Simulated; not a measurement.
One change: `C=CBr` becomes `F/C=C/Br`.

PBE0-D4/def2-TZVP geometries, multiplicity 1.

Scalar relativity is left out up to krypton.

| property | `C=CBr` |
| --- | --- |
| HOMO–LUMO gap (PBE/def2-TZVPP) / eV | 4.94 |
| LUMO energy (ωB97M-V/def2-TZVPP) / eV | 1.78 |
| HOMO–LUMO gap (ωB97M-V/def2-TZVPP) / eV | 11.39 |
| HOMO energy (ωB97M-V/def2-TZVPP) / eV | -9.61 |
| zero-point energy (PBE0-D4/def2-TZVP) / kJ/mol | 110.9 |
| HOMO–LUMO gap (PBE0/def2-TZVPP) / eV | 7.08 |

Problem. Give the same properties after the change, and the shifts. (Estimate.)

Solution. Computed: 
```
                                      property  `F/C=C/Br`  shift
           HOMO–LUMO gap (PBE/def2-TZVPP) / eV        4.89  -0.05
         LUMO energy (ωB97M-V/def2-TZVPP) / eV        1.91   0.13
       HOMO–LUMO gap (ωB97M-V/def2-TZVPP) / eV       11.43   0.04
         HOMO energy (ωB97M-V/def2-TZVPP) / eV       -9.52   0.09
zero-point energy (PBE0-D4/def2-TZVP) / kJ/mol        91.8  -19.1
          HOMO–LUMO gap (PBE0/def2-TZVPP) / eV        7.09   0.01
```

Spin–orbit coupling is left out; it splits and shifts lone-pair levels of the heavy atoms by tenths of an eV.

Positive LUMOs are unbound, so they and the gaps depend on the basis.

Wall-clock times of runs on species here (6 atoms): PBE0-D4/def2-TZVPP single point (2 runs), 1.1 to 3.6 s each; PBE0-D4/def2-TZVP vibrational analysis (2 runs), 29 to 92 s each. They ran on 2 to 4 threads of Arm Neoverse V1 or Arm Neoverse V2. The hosts were shared, so the times are rough. The program was a development build.
